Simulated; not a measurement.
Ca I, 20 electrons, occupied as [Ar] 4s2 (the NIST ground configuration). Method: non-relativistic Kohn-Sham, revTPSS, spin-unpolarised, spherical densities, point nucleus; meta-GGA in the generalised Kohn-Sham scheme; computed with a radial shooting solver on a logarithmic mesh with Libxc functionals.

Unscreened Slater integrals over Kohn-Sham orbitals (eV). Empty in this configuration: 3d.

\begin{tabular}{lr}
integral & value \\ \hline
F0(4s,4s) & 6.0026 \\
F0(4s,3p) & 7.7076 \\
G1(4s,3p) & 0.41796 \\
F0(4s,3s) & 7.7551 \\
G0(4s,3s) & 0.27883 \\
F0(4s,2p) & 8.1601 \\
G1(4s,2p) & 0.13359 \\
F0(4s,3d) & 7.0694 \\
G2(4s,3d) & 1.7137 \\
F0(3p,3p) & 19.369 \\
F2(3p,3p) & 9.7343 \\
F0(3p,3s) & 20.185 \\
G1(3p,3s) & 13.428 \\
F0(3p,2p) & 26.395 \\
F2(3p,2p) & 4.8360 \\
G0(3p,2p) & 1.8921 \\
G2(3p,2p) & 1.9382 \\
F0(3p,3d) & 13.986 \\
F2(3p,3d) & 5.9603 \\
G1(3p,3d) & 7.2902 \\
G3(3p,3d) & 4.2971 \\
F0(3s,3s) & 21.109 \\
F0(3s,2p) & 28.061 \\
G1(3s,2p) & 2.1747 \\
F0(3s,3d) & 14.391 \\
G2(3s,3d) & 5.3007 \\
F0(2p,2p) & 75.742 \\
F2(2p,2p) & 35.442 \\
F0(2p,3d) & 16.790 \\
F2(2p,3d) & 2.1405 \\
G1(2p,3d) & 1.3236 \\
G3(2p,3d) & 0.74556 \\
F0(3d,3d) & 10.970 \\
F2(3d,3d) & 4.6223 \\
F4(3d,3d) & 2.8001 \\
\end{tabular}

Cost: the calculation behind this took 0.09 s (wall time) on one thread (processor not recorded).
